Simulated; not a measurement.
Saddle point of CH₉ClSi₂, singlet (CH₅ClSi ([CH3][SiH2][Cl]) + SiH₄ → CH₈Si₂ ([CH3][SiH2][SiH3]) + HCl; bonds formed: Si1–Si7, Cl2–H6; bonds broken: Si1–Cl2, H6–Si7), PBE0-D4/def2-TZVP structure:

| atom | x (Å) | y (Å) | z (Å) |
| --- | --- | --- | --- |
| Si1 | 0.1528 | -0.7323 | -0.3653 |
| Cl2 | 2.2597 | 0.1562 | 0.9898 |
| H3 | 1.1626 | -1.3951 | -1.2087 |
| H4 | -1.0650 | -0.5940 | -1.2487 |
| C5 | -0.4537 | -1.4682 | 1.2228 |
| H6 | 0.9349 | 0.7483 | 0.0000 |
| Si7 | -0.1750 | 1.7550 | -0.8831 |
| H8 | -1.2581 | -2.1781 | 1.0112 |
| H9 | -0.8480 | -0.6826 | 1.8710 |
| H10 | 0.3642 | -1.9582 | 1.7489 |
| H11 | -1.5382 | 1.8349 | -0.3104 |
| H12 | -0.1789 | 1.5899 | -2.3539 |
| H13 | 0.6428 | 2.9238 | -0.4737 |

Energies are electronic, without zero-point energy. Barriers and step energies count from the start structure reached by relaxing down the imaginary mode; all methods use the PBE0-D4 structures, on which another method's saddle can fall below an end. Basis: def2-TZVPP, with def2-QZVPP for the basis limit; cores frozen in the correlated methods. B3LYP uses VWN-RPA correlation. Extrapolation: Hartree–Fock as exp(−7.88 √X), correlation as X^−2.97.

```csv
method,barrier (kcal/mol),step energy (kcal/mol)
SPW92,42.05,18.54
PBE-D4,48.35,19.45
BLYP-D4,53.83,22.22
r2SCAN-D4,53.53,23.09
B97M-V,57.65,22.77
PBE0-D4,53.87,21.16
B3LYP-D4,57.98,23.39
r2SCAN0-D4,57.14,23.82
BHLYP-D4,64.17,25.49
CAM-B3LYP-D4,61.62,24.35
wB97X-V,61.58,23.94
wB97M-V,?,25.20
B2PLYP,61.35,24.55
PBE-QIDH,?,23.63
RPA on PBE,?,23.33
HF,78.96,29.31
MP2,61.82,25.42
CCSD,65.31,23.94
CCSD(T),62.26,23.28
```

Problem. Fill in the withheld barriers. (An estimate is asked for; the value comes from the calculation.)

Solution. Computed: RPA on PBE 62.75; PBE-QIDH 59.34; wB97M-V 60.45 kcal/mol. Each is the energy of the saddle less that of the start structure, by the same method.

For comparison, the barrier by CCSD(T) at an estimated basis limit (MP2 extrapolated from triple and quadruple zeta, plus CCSD(T) − MP2 in triple zeta) is 60.23 kcal/mol.

T1 diagnostic: at most 0.013.

Labels in which every atom is bracketed show which atoms are joined, not bond orders.

For scale, one of the runs: CCSD(T)/def2-TZVPP, 283 basis functions, launched by `dft run in.yaml --threads 8 --pin off --events-out ev --progress --plain --max-ram 19148MiB`. The run took 44 s on 8 CPU threads of an Intel Xeon Platinum 8375C (shared host), with 7.6 GiB of host memory at its peak.
